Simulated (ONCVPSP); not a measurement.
**Se (Z = 34): ONCV pseudisation with PW91, scalar-relativistic reference atom.**

| Property | Result |
| --- | --- |
| Element | selenium (Se) |
| Generator | ONCVPSP 4.0.1 |
| Type | optimised norm-conserving Vanderbilt (ONCV) |
| Functional | PW91 |
| Relativity | scalar-relativistic |
| Frozen core | [Ar] |
| Valence charge | 16 |
| Reference configuration | 3d10 4s2 4p4 |
| Partial waves | 4s: rc 1.15 bohr, ncon 4, nbas 7, qcut 4.5 1/bohr, 2 projectors, debl 2.3 Ha; 4p: rc 1.80 bohr, ncon 4, nbas 8, qcut 5.5 1/bohr, 2 projectors, debl 1 Ha; 3d: rc 1.15 bohr, ncon 5, nbas 10, qcut 12.2 1/bohr, 2 projectors, debl 0.9 Ha |
| Local potential | polynomial inside 0.90 bohr (lpopt 1, dvloc0 -1 Ha) |
| Core correction | Teter function, fcfact 2, rcfact 1.55 |

All-electron outer shells of the reference configuration (PW91, scalar-relativistic, ld1.x):

| shell | level (eV) | outermost node (bohr) | outermost maximum (bohr) |
| --- | --- | --- | --- |
| 3s | -213.51 | 0.24 | 0.50 |
| 3p | -153.04 | 0.21 | 0.50 |
| 3d | -53.22 | – | 0.45 |
| 4s | -17.36 | 0.70 | 1.51 |
| 4p | -6.56 | 0.74 | 1.80 |

(1) Does the generator finish with these settings?

## Answers

(1) No. ONCVPSP 4.0.1 stopped with "optimize: ERROR ps0norm > uunorm, code will stop": the continuity conditions at rc already need more norm inside rc than the all-electron wave has, so norm conservation cannot be met. It happened in the s channel.

Time and hardware: the ONCVPSP run behind this lasted 0.29 s of wall time on one thread (processor not recorded).
